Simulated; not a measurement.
Reactions of BH$_{7}$O$_{2}$Si$_{2}$, SMILES `BO[SiH](O)[SiH3]`.

Program: an electronic-structure code. Geometries: PBE0-D4/def2-TZVP. ΔE: electronic, gas phase. CCSD(T)/CBS adds triple-zeta CCSD(T) − MP2 to the extrapolated MP2 energy (def2 sets, frozen cores). This one scheme is used for every species. Functionals use def2-TZVPP. B3LYP here is the variant with VWN-RPA as its local correlation; programs differ in this. def2 core potentials past Kr. For Br, Ga, Se, Te outer-core shells are correlated without core-valence functions, which leaves a few kJ/mol of doubt a bond. Scalar relativity is left out up to krypton. One conformer a species, not always the lowest. Close contacts that the SMILES don't draw, and that count in the energies: H···Al 1.92 Å in `B[S][Al]([F])[F]`.

| reaction | B3LYP-D4 (kJ/mol) | PBE-D4 (kJ/mol) | CCSD(T)/CBS(def2) (kJ/mol) |
| --- | --- | --- | --- |
| `BO[SiH](O)[SiH3]` + `[NH2][Ga]([Br])[Br]` → `BO[SiH](N)[SiH3]` + `[OH][Ga]([Br])[Br]` | 28 | 22 | 32 |
| `BO[SiH](O)[SiH3]` + `[F][Al]([F])[SH]` → `B[S][Al]([F])[F]` + `O[SiH](O)[SiH3]` | 54 | 29 | 40 |
| `BO[SiH](O)[SiH3]` + `CN[SiH2]Cl` → `BN(C)[SiH2]Cl` + `O[SiH](O)[SiH3]` | 2 | -6 | -2 |
| `BO[SiH](O)[SiH3]` + NH₃ → `BO[SiH](N)[SiH3]` + H₂O | 42 | 37 | 39 |
| `BO[SiH](O)[SiH3]` → `[SiH3]OBO[SiH3]` | -130 | -110 | -128 |
| `BO[SiH](O)[SiH3]` + `C[SeH]` → `B[Se]C` + `O[SiH](O)[SiH3]` | 43 | 26 | 35 |
| `BO[SiH](O)[SiH3]` + H–F → `O[SiH](F)[SiH3]` + `BO` | -50 | -51 | -45 |
| `BO[SiH](O)[SiH3]` + H₂Te → `O[SiH]([SiH3])[TeH]` + `BO` | 32 | 11 | 27 |
| `BO[SiH](O)[SiH3]` + `CC(=O)O[SiH3]` → `O[SiH]([SiH3])O[SiH3]` + `BOC(C)=O` | 7 | 11 | 8 |
| `BO[SiH](O)[SiH3]` → `BO[SiH3]` + `O[SiH]` | 196 | 208 | 200 |

Largest T1 diagnostic: 0.016, for `O[SiH]`.

Wall-clock times of runs on species here (2 to 13 atoms): PBE-D4/def2-TZVPP single point (24 runs), 0.2 to 7.5 s each on 2 to 4 threads; PBE0-D4/def2-TZVP vibrational analysis (22 runs), 0.8 s to 5 min each on 2 to 4 threads, plus one NVIDIA H100 GPU for 2 of the runs. They ran on various AMD EPYC, Arm Neoverse and Intel Xeon processors (where recorded). Some hosts and some GPUs were shared, so the times are rough. The program was a development build.
